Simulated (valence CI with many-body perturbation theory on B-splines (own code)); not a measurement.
**E1 transitions of At2+**

Calculated by configuration interaction combined with many-body perturbation theory (CI+MBPT): five valence electrons over a frozen Dirac-Fock core [Xe] 4f14 5d10, a basis of 11 s, 11 p, 10 d, 8 f, 5 g, 2 h functions for each j, with the one-electron correlation potential Σ1, the two-electron term Σ2, the three-electron term Σ3, Breit, model QED; selected CI, second order for the rest, scaled by the run's own slope (own B-spline code, finite nucleus).

No measured spectrum was set against this ion. As an estimate, levels hold to about 250 cm⁻¹ or 0.2 % of their energy and the worst to 1 %, as in measured heavy ions of charge 2 to 7. Among the levels kept, up to 3100 cm⁻¹ of a level comes from second order outside the variational space, and about a tenth of that is noise between levels of different J, which matters for small intervals.

Lines 51 to 100 of 598 in falling wavelength, among levels below 193385 cm⁻¹, chosen from the strongest by gf and those to the six lowest levels. Wavelengths and rates use the calculated energies, so an error of 200 cm⁻¹ moves a line at 17420 Å by 3.5 % and its rate by three times that or more. Electric multipoles are in the length gauge, E1 and E2 with the static RPA response of the core. Weak lines are less certain than strong ones. Lines between different terms over intervals too small for the method are left out, as are lines whose strength nearly cancels. Where a level lies close to another of its J and parity, the split of strength between their lines is uncertain. The highest levels of a list are the least certain.

Levels are named by their leading jj configuration (3d3/2^4 stands for four electrons in 3d with j = 3/2), which in mixed levels can hold well under half, so a name can repeat and another be missing. Letters in brackets count levels of one name in rising energy.

```csv
λ vac (Å),Upper,Lower,A (s⁻¹),log gf,Branch %
17420,(6s^2 6p1/2 6p3/2 6f5/2) J=5/2,(6s^2 6p1/2 6p3/2 7d5/2) J=7/2 [b],2.76e+06,-0.12,1.6
17370,(6s^2 6p1/2 6p3/2 8p3/2) J=1/2 [c],(6s^2 6p1/2 6p3/2 7d5/2) J=3/2 [b],4.94e+06,-0.35,2.5
17170,(6s^2 6p1/2^2 9d5/2) J=5/2,(6s^2 6p1/2^2 7f7/2) J=7/2,1.01e+07,0.43,0.9
16580,(6s^2 6p1/2 6p3/2 8p3/2) J=7/2,(6s^2 6p1/2^2 6g9/2) J=9/2,1.03e+06,-0.47,0.7
16410,(5g9/2 6s^2 6p1/2^2) J=9/2,(6s^2 6p1/2^2 6f7/2) J=7/2,1.05e+07,0.63,2.9
16310,(6s^2 6p1/2 6p3/2 7d3/2) J=5/2 [b],(6s^2 6p1/2^2 9p3/2) J=3/2,2.36e+06,-0.25,0.1
16270,(5g7/2 6s^2 6p1/2^2) J=7/2,(6s^2 6p1/2^2 6f5/2) J=5/2,1.03e+07,0.52,2.8
16160,(6s^2 6p1/2 6p3/2 7p3/2) J=1/2 [b],(6s^2 6p1/2^2 7d3/2) J=3/2,3.37e+06,-0.58,1.4
16030,(6s^2 6p1/2^2 7f5/2) J=5/2,(6s^2 6p1/2^2 8d5/2) J=5/2,1.82e+06,-0.38,1.3
15820,(6s^2 6p1/2 6p3/2 6f5/2) J=5/2,(6s^2 6p1/2 6p3/2 7d5/2) J=5/2 [b],1.00e+06,-0.65,0.6
15700,(6s^2 6p1/2^2 10s) J=1/2,(6s^2 6p1/2^2 9p3/2) J=3/2,3.00e+07,0.35,5.1
15410,(6s^2 6p1/2^2 9p3/2) J=3/2,(6s^2 6p1/2^2 9s) J=1/2,2.09e+07,0.47,23.4
15310,(6s^2 6p1/2^2 7f7/2) J=7/2,(6s^2 6p1/2^2 8d5/2) J=5/2,3.10e+07,0.94,21.9
15110,(6s^2 6p1/2^2 7f5/2) J=5/2,(6s^2 6p1/2 6p3/2 8s) J=3/2 [a],1.14e+06,-0.63,0.8
15010,(6s^2 6p1/2 6p3/2 7d5/2) J=3/2 [b],(6s^2 6p1/2^2 7f5/2) J=5/2,2.04e+06,-0.56,0.1
14990,(6s^2 6p1/2 6p3/2 8p3/2) J=5/2 [a],(6s^2 6p1/2 6p3/2 7d5/2) J=7/2 [a],1.15e+07,0.37,8.8
14910,(6s^2 6p1/2 6p3/2 8p3/2) J=7/2,(6s^2 6p1/2 6p3/2 7d5/2) J=9/2,9.73e+06,0.41,7.0
14510,(6s^2 6p1/2 6p3/2 8p3/2) J=5/2 [a],(6s^2 6p1/2 6p3/2 7d3/2) J=5/2 [a],1.94e+06,-0.43,1.5
14370,(6s^2 6p1/2^2 7f5/2) J=5/2,(6s^2 6p1/2^2 8d3/2) J=3/2,3.27e+07,0.78,24.1
14220,(6s^2 6p3/2^2 7p3/2) J=3/2,(6s^2 6p1/2 6p3/2 7d5/2) J=5/2 [a],1.72e+06,-0.68,0.8
13440,(6s^2 6p1/2^2 9d3/2) J=3/2,(6s^2 6p1/2^2 9p3/2) J=3/2,5.78e+06,-0.20,0.9
13430,(6s^2 6p1/2 6p3/2 7d5/2) J=5/2 [b],(6s^2 6p1/2^2 9p3/2) J=3/2,4.88e+06,-0.10,0.2
13410,(6s^2 6p1/2 6p3/2 8p3/2) J=3/2 [a],(6s^2 6p1/2 6p3/2 8s) J=5/2,1.62e+06,-0.76,1.0
13330,(6s^2 6p1/2^2 8d3/2) J=3/2,(6s^2 6p1/2^2 6f5/2) J=5/2,9.37e+06,0.00,1.7
13180,(6s^2 6p1/2^2 7g9/2) J=9/2,(6s^2 6p1/2^2 6h11/2) J=11/2,7.63e+05,-0.70,0.7
13140,(6s^2 6p1/2^2 8p3/2) J=3/2,(6s^2 6p1/2^2 7d3/2) J=3/2,1.86e+06,-0.72,1.5
13040,(6s^2 6p1/2 6p3/2 8p3/2) J=7/2,(6s^2 6p1/2 6p3/2 7d3/2) J=7/2,3.07e+06,-0.20,2.2
12480,(6s^2 6p1/2^2 10s) J=1/2,(6s^2 6p1/2^2 9p1/2) J=1/2,1.81e+07,-0.07,3.1
12200,(6s^2 6p1/2^2 8d5/2) J=5/2,(6s^2 6p1/2^2 6f7/2) J=7/2,1.08e+07,0.16,1.9
12060,(6s^2 6p1/2^2 9d5/2) J=5/2,(6s^2 6p1/2^2 9p3/2) J=3/2,3.16e+07,0.62,2.9
12030,(6s^2 6p1/2^2 7f5/2) J=5/2,(5g7/2 6s^2 6p1/2^2) J=7/2,7.04e+06,-0.04,5.2
11750,(6s^2 6p1/2^2 8p1/2) J=1/2,(6s^2 6p1/2^2 8s) J=1/2,1.74e+07,-0.14,13.1
11580,(6s^2 6p1/2^2 7f7/2) J=7/2,(5g9/2 6s^2 6p1/2^2) J=9/2,6.62e+06,0.03,4.7
11470,(5g9/2 6s^2 6p1/2^2) J=9/2,(5f5/2 6s^2 6p1/2 6p3/2) J=7/2 [a],1.34e+06,-0.58,0.4
11300,(6s^2 6p1/2 6p3/2 8p3/2) J=3/2 [b],(6s^2 6p1/2 6p3/2 7d5/2) J=3/2 [a],3.02e+06,-0.64,2.2
11290,(5g7/2 6s^2 6p1/2^2) J=7/2,(5f5/2 6s^2 6p1/2 6p3/2) J=5/2 [a],3.09e+06,-0.33,0.8
11220,(6s^2 6p1/2 6p3/2 8p1/2) J=1/2,(6s^2 6p1/2 6p3/2 8s) J=3/2 [a],1.18e+07,-0.35,6.6
11170,(6s^2 6p3/2^2 7p3/2) J=3/2,(6s^2 6p1/2 6p3/2 8s) J=3/2 [b],3.98e+06,-0.53,1.8
11020,(6s^2 6p1/2 6p3/2 8p1/2) J=5/2,(6s^2 6p1/2 6p3/2 8s) J=3/2 [b],1.08e+07,0.07,13.8
11010,(6s^2 6p1/2^2 9d3/2) J=3/2,(6s^2 6p1/2^2 9p1/2) J=1/2,3.26e+07,0.37,4.8
10980,(6s^2 6p1/2 6p3/2 8p1/2) J=3/2 [a],(6s^2 6p1/2 6p3/2 8s) J=1/2,9.57e+06,-0.16,12.1
10900,(6s^2 6p1/2 6p3/2 8p3/2) J=5/2 [b],(6s^2 6p1/2 6p3/2 7d5/2) J=3/2 [a],2.14e+06,-0.64,1.3
10890,(6s^2 6p3/2^2 7p3/2) J=3/2,(6s^2 6p1/2 6p3/2 8s) J=5/2,4.83e+06,-0.46,2.2
10750,(6s^2 6p1/2 6p3/2 8p1/2) J=5/2,(6s^2 6p1/2 6p3/2 8s) J=5/2,1.63e+07,0.23,20.7
10160,(6s^2 6p1/2 6p3/2 8p1/2) J=3/2 [a],(6s^2 6p1/2 6p3/2 8s) J=3/2 [a],2.29e+07,0.15,29.0
10110,(6s^2 6p3/2^2 7p3/2) J=1/2,(6s^2 6p1/2 6p3/2 8s) J=3/2 [a],6.63e+06,-0.69,2.1
9801,(6s^2 6p1/2 6p3/2 8p1/2) J=5/2,(6s^2 6p3/2^2 6d5/2) J=5/2 [b],2.06e+06,-0.75,2.6
9538,(6s^2 6p1/2 6p3/2 7d5/2) J=3/2 [b],(6s^2 6p1/2^2 9p1/2) J=1/2,4.28e+06,-0.63,0.1
9523,(6s^2 6p1/2^2 8f7/2) J=7/2,(6s^2 6p1/2 6p3/2 7d3/2) J=5/2 [a],2.49e+06,-0.57,2.5
9323,(5f5/2 6s^2 6p1/2 6p3/2) J=5/2 [a],(6s^2 6p1/2^2 7d3/2) J=3/2,3.56e+06,-0.56,0.7
```

Timing: the calculation behind this took 10 min on one thread of Intel Xeon at 2.3 GHz. The host was shared with other jobs.
